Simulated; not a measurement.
Gas-phase electronic energies from the program, PBE0-D4/def2-TZVP geometries. CBS: MP2 limit from def2 TZ/QZ plus the TZ coupled-cluster correction, frozen cores. DFT in def2-TZVPP. B3LYP here is the variant with VWN-RPA as its local correlation; programs differ in this. Each species was taken in one conformer, which may not be the lowest.

Reaction (isomerisation): `CC[SiH](F)F` → `C[Si](C)(F)F`

| level | ΔE (kJ/mol) |
| --- | --- |
| LDA (SPW92) | -69.7 |
| B3LYP-D4 | -67.8 |
| revPBE | -67.8 |
| BLYP | -66.7 |
| PBE0 | -68.9 |
| r2SCANh | -73.1 |
| CCSD(T)/def2-SVP | -53.4 |
| CCSD(T)/def2-TZVPP | -66.3 |

What does CCSD(T)/CBS give? (Best estimate.)

The program gave: -67.4 kJ/mol. The listed levels differ from it by -2.3, -0.4, -0.4, 0.7, -1.5, -5.7, 14.0, 1.1 kJ/mol.

Largest T1 diagnostic among the species: 0.011.

Leaving LDA and LC-ωPBE aside and taking each functional with its dispersion term where it has one, the values, not all of them listed here, spread over 8.0 kJ/mol, from B97M-V to ωB97X-V. In def2-TZVPP, CCSD(T) changes the Hartree–Fock value by −3.2 kJ/mol (the triples alone add −0.3 kJ/mol) and MP2 changes it by −4.2 kJ/mol.

CCSD(T)/CBS has its own doubt, a few kJ/mol and more with outer-core shells, so smaller differences from it don't rank the levels.

Wall times of runs on species here (11 atoms): LC-wPBE/def2-TZVPP single point (2 runs), 2.2 to 2.7 s each; CCSD(T)/def2-SVP single point (2 runs), 4.8 to 6 s each; B97M-V/def2-TZVPP single point (2 runs), 8 to 10 s each; CCSD(T)/def2-TZVPP single point (2 runs), 2.7 to 3.4 min each. They ran on 4 threads of Arm Neoverse V1 or Arm Neoverse V2. The hosts were shared with other jobs. The program was a development build.
